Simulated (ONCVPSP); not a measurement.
## aluminium: ONCV pseudisation with PBEsol, scalar-relativistic reference atom.

Al (Z = 13), optimised norm-conserving Vanderbilt (ONCV), made with ONCVPSP 4.0.1 (PBEsol, scalar-relativistic). Core [Ne], reference 3s2 3p1. Waves: 3s: rc 1.50 bohr, ncon 4, nbas 7, qcut 4.1 1/bohr, 2 projectors, debl 2.5 Ha; 3p: rc 1.75 bohr, ncon 4, nbas 8, qcut 4 1/bohr, 2 projectors, debl 0.9 Ha. Local part: polynomial inside 1.40 bohr (lpopt 3, dvloc0 1 Ha). Core correction: Teter function, fcfact 4, rcfact 1.75.

Does this generation succeed?

No. ONCVPSP 4.0.1 stopped with "optimize: ERROR ps0norm > uunorm, code will stop": the continuity conditions at rc already need more norm inside rc than the all-electron wave has, so norm conservation cannot be met. It happened in the s channel.

Timing: the ONCVPSP run behind this lasted 0.22 s of wall time on one thread (processor not recorded).
